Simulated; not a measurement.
Er V, configuration [Xe] 4f10. Method: Dirac Kohn-Sham, PBE, spin-unpolarised, spherical densities, point nucleus; open shells are shared between the two j in proportion to 2j + 1; computed with a radial shooting solver on a logarithmic mesh with Libxc functionals.

Normalised radial functions P(r) = r R(r) (large component), r in bohr:

r,5p1/2,5p3/2,4f5/2
0.002935,0.0149,0.0059,0.0000
0.003362,0.0177,0.0076,0.0000
0.003883,0.0213,0.0099,0.0000
0.004449,0.0255,0.0126,0.0000
0.005097,0.0306,0.0161,0.0000
0.005886,0.0370,0.0207,0.0000
0.006744,0.0444,0.0261,0.0000
0.007726,0.0532,0.0328,0.0000
0.008852,0.0636,0.0410,0.0000
0.01022,0.0766,0.0517,0.0001
0.01171,0.0909,0.0638,0.0001
0.01342,0.1073,0.0782,0.0002
0.0155,0.1269,0.0960,0.0003
0.01775,0.1472,0.1151,0.0004
0.02034,0.1688,0.1363,0.0007
0.02349,0.1922,0.1604,0.0011
0.02691,0.2132,0.1835,0.0018
0.03083,0.2312,0.2054,0.0029
0.03533,0.2436,0.2238,0.0047
0.0408,0.2471,0.2362,0.0076
0.04674,0.2377,0.2374,0.0118
0.05355,0.2121,0.2246,0.0182
0.06185,0.1644,0.1917,0.0284
0.07085,0.0984,0.1396,0.0428
0.08118,0.0137,0.0670,0.0634
0.09375,-0.0904,-0.0288,0.0944
0.1074,-0.1917,-0.1290,0.1349
0.1231,-0.2810,-0.2257,0.1890
0.141,-0.3404,-0.3021,0.2591
0.1628,-0.3508,-0.3400,0.3524
0.1865,-0.2972,-0.3184,0.4587
0.2137,-0.1786,-0.2323,0.5804
0.2468,0.0049,-0.0761,0.7204
0.2828,0.2034,0.1108,0.8547
0.324,0.3848,0.2996,0.9801
0.3741,0.5079,0.4528,1.0900
0.4286,0.5194,0.5100,1.1597
0.4911,0.4113,0.4555,1.1874
0.5626,0.1932,0.2880,1.1701
0.6498,-0.1179,0.0148,1.1060
0.7444,-0.4330,-0.2870,1.0103
0.8529,-0.7130,-0.5780,0.8910
0.985,-0.9224,-0.8212,0.7511
1.128,-1.0114,-0.9552,0.6163
1.293,-0.9920,-0.9830,0.4869
1.493,-0.8735,-0.9064,0.3623
1.711,-0.7033,-0.7614,0.2608
1.96,-0.5151,-0.5823,0.1778
2.245,-0.3420,-0.4045,0.1140
2.593,-0.1976,-0.2460,0.0659
2.971,-0.1040,-0.1365,0.0360
3.404,-0.0477,-0.0663,0.0177
3.931,-0.0176,-0.0262,0.0073
4.504,-0.0057,-0.0092,0.0027

5p1/2: eigenvalue -76.005 eV, 3 radial nodes at r = 0.0828, 0.246, 0.617 bohr, <r> = 1.32 bohr, 90 % of the charge inside 1.92 bohr. 5p3/2: eigenvalue -69.577 eV, 3 radial nodes at r = 0.0900, 0.261, 0.654 bohr, <r> = 1.41 bohr, 90 % of the charge inside 2.04 bohr. 4f5/2: eigenvalue -56.811 eV, 0 radial nodes, <r> = 0.722 bohr, 90 % of the charge inside 1.21 bohr.

The calculation behind this needed 0.14 s of wall time on one thread (processor not recorded).
